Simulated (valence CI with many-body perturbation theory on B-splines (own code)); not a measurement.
**Cn47+: what each term of the Hamiltonian does**

Calculated by relativistic CI+MBPT: five valence electrons over a frozen Dirac-Fock core [Kr] 4d10 4f14, a basis of 9 s, 9 p, 8 d, 6 f, 3 g, 1 h functions for each j, with the one-electron correlation potential Σ1, the two-electron term Σ2, the three-electron term Σ3, Breit, model QED; selected CI, second order for the rest (own B-spline code, finite nucleus).

The last digits are not significant, and no measured levels were compared; by estimate large intervals hold to a few tenths of a per cent, small ones and those within an open d or f shell to about a per cent. The list stops below the first excitations out of the core. The start configuration was taken from a lighter ion of the sequence.

Each rung adds one term. CI alone is the Dirac-Coulomb CI over the frozen core; QED comes last and gives the full result, which names the levels. Energies are above (5s^2 5p1/2^2 5p3/2) J=3/2 on the same rung, in cm⁻¹.

Levels are named by their leading jj configuration (3d3/2^4 stands for four electrons in 3d with j = 3/2), which in mixed levels can hold well under half, so a name can repeat and another be missing.

```tsv
Level	CI alone	Σ1	Σ2	Σ3	Breit	QED	Full
(5s^2 5p1/2^2 5d3/2) J=3/2	1374600	+1196	+26	+100	-1642	-4475	1369810
(5s^2 5p1/2^2 5d5/2) J=5/2	1793080	+2983	-4717	+246	-6527	-3766	1781300
(5s^2 5p1/2 5p3/2^2) J=3/2	2125530	+9480	+8312	+560	-23271	+33	2120650
(5s^2 5p1/2 5p3/2^2) J=5/2	2161780	+9476	+7458	+351	-23552	+25	2155530
(5s^2 5p1/2 5p3/2^2) J=1/2	2212800	+9503	+5878	+191	-23111	+31	2205290
```

The middle columns are the shifts that each term adds.

Problem. How does the ionisation energy move along the ladder, and which term matters most?

Solution. CI alone 1980.8, + Σ1 1983.2, + Σ2 1984.5, + Σ3 1984.3, + Breit 1982.5, + QED 1982.1 eV. The largest step is Σ1, 2.4 eV.

Run time: the run behind this took 2 min of wall time on one thread of Arm Neoverse V1. The host was shared with other jobs, which can slow a run.
